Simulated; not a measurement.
The numbers below are computed, except where a source is named.
Problem. Fl, configuration [Rn] 5f14 6d9.5 7s2 7p2 6f0.5 (fractional occupations, a model configuration). Code: a radial shooting solver on a logarithmic mesh with Libxc functionals. Model: scalar-relativistic Kohn-Sham, LDA (Slater exchange, Perdew-Wang correlation), spin-polarised, spherical densities, point nucleus; open shells are filled with parallel spins first (spin-orbit coupling, left out, can overturn this in heavy ions). Some entries of the table are withheld. Estimate them.

orbital  occ.  eigenvalue (eV)  <r^2> (bohr^2)  r(max) (bohr)
1s up       1        -203765.5       0.0001293       0.004916
1s down     1        -203765.5       0.0001293       0.004916
2s up       1        -41899.32        0.001879        0.03275
2s down     1        -41899.29        0.001879        0.03275
2p up       3        -30720.99        0.002036        0.03109
2p down     3        -30720.96        0.002036        0.03109
3s up       1        -11274.19         0.01234        0.09551
3s down     1        -11274.16         0.01234        0.09551
3p up       3        -8308.672         0.01527         0.1055
3p down     3        -8308.651         0.01527         0.1055
3d up       5        -6642.769         0.01311        0.08759
3d down     5        -6642.744         0.01311        0.08759
4s up       1        -3254.207         0.05518         0.2122
4s down     1        -3254.175         0.05518         0.2122
4p up       3        -2298.941         0.07170         0.2408
4p down     3        -2298.910         0.07170         0.2408
4d up       5        -1666.129         0.07742         0.2438
4d down     5        -1666.094         0.07742         0.2438
4f up       7        -1087.094         0.06962         0.2048
4f down     7        -1087.061         0.06962         0.2048
5s up       1        -866.3193          0.2111         0.4218
5s down     1        -866.2571          0.2111         0.4218
5p up       3        -546.9317          0.2899         0.4889
5p down     3        -546.8699          0.2899         0.4889
5d up       5        -314.7090          0.3705         0.5372
5d down     5        -314.6376          0.3705         0.5372
6s up       1        -170.5755          0.8552         0.8294
6s down     1        -170.3788          0.8546         0.8292
5f up       7        -103.5276          0.5245         0.5887
5f down     7        -103.4208          0.5240         0.5886
6p up       3         -82.7955           1.361          1.015
6p down     3         -82.4950           1.359          1.014
6d up       5         -22.0606           2.688            (1)
6d down   4.5         -21.5449           2.648            (2)
7s up       1         -20.3626           5.010          1.857
7s down     1         -19.5089           4.931          1.847
7p up       2          -6.7687           11.85          2.708
7p down     0          -5.6737           12.39          2.693
6f up     0.5          -0.2970             (3)            (4)
6f down     0          -0.2571             (5)            (6)

Solution. 
(1) 6d up r(max) (bohr): 1.291
(2) 6d down r(max) (bohr): 1.289
(3) 6f up <r^2> (bohr^2): 745.7
(4) 6f up r(max) (bohr): 25.35
(5) 6f down <r^2> (bohr^2): 777.4
(6) 6f down r(max) (bohr): 25.80

The run behind this needed 0.76 s (wall time) on one thread (processor not recorded).
